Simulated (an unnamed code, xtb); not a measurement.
Relaxing a trial structure of CH7ClSiSn

The starting geometry of this gas-phase singlet has its atoms placed at random.

```xyz
11

C    -0.0228    0.7202    2.1783
Cl   -0.9192    1.1992   -0.8574
Si    1.3677    0.9112    1.2458
Sn    1.4821   -0.6855   -1.5182
H     2.4895    0.3703    0.0254
H     1.2214   -0.4671    1.2520
H     0.4058    1.2281   -0.7360
H     1.6168    0.6567   -0.5894
H     0.4921   -2.4379   -0.4115
H     0.9913    1.5415   -1.6442
H    -0.8575    0.9728    0.6561
```

Question: Guess where an optimisation with r2SCAN-D4/def2-SVP ends from this start.

Answer: It ends as a structure with H5 bridging Si3 and Sn4, given below by its coordinates. Distances that change by over a tenth: C1–Si3 (1.69 → 1.92 Å), H7–H10 (1.13 → 0.78 Å). Contacts that open: Cl2–H7 (1.33 → 2.53 Å), Cl2–H11 (1.53 → 3.39 Å), Si3–H6 (1.39 → 2.54 Å), Sn4–H8 (1.64 → 3.68 Å). Contacts that close: C1–H6 (1.95 → 1.10 Å), C1–H8 (3.22 → 1.10 Å), C1–H11 (1.75 → 1.11 Å), Cl2–Si3 (3.12 → 2.18 Å), Sn4–H9 (2.30 → 1.77 Å).

The energy falls by 14.55 eV over 77 steps:

```tsv
step	E − E(last) (eV)
1	14.545
9	3.926
18	3.286
26	3.271
35	2.912
43	0.830
52	0.643
60	0.606
69	0.030
77	0.000
```

Final geometry (Å):

```yaml
atoms:
  - { symbol: C, position_ang: [0.7114, 0.0526, 1.8298] }
  - { symbol: Cl, position_ang: [-1.0059, 1.5526, -0.2862] }
  - { symbol: Si, position_ang: [0.9061, 1.6269, 0.7536] }
  - { symbol: Sn, position_ang: [2.0839, -0.4052, -1.8091] }
  - { symbol: H, position_ang: [1.8896, 0.9818, -0.4954] }
  - { symbol: H, position_ang: [1.6825, -0.2699, 2.2459] }
  - { symbol: H, position_ang: [0.3080, 1.0735, -2.3998] }
  - { symbol: H, position_ang: [0.2215, -0.8010, 1.3358] }
  - { symbol: H, position_ang: [0.5911, -1.1728, -1.2575] }
  - { symbol: H, position_ang: [0.7993, 1.0339, -3.0073] }
  - { symbol: H, position_ang: [0.0797, 0.3371, 2.6910] }
```

From the same start GFN2-xTB ends elsewhere, in pieces: CH5ClSiSn + H2.

From so rough a start the end depends on the optimiser's path, so another program may land elsewhere. No frequencies were run, so the end isn't proven a minimum. Atoms past krypton carry core potentials, without spin–orbit terms. Run with the unnamed code, 2.7 min on 2 threads of Intel(R) Xeon(R) 6975P-C (Granite Rapids), on a shared host.
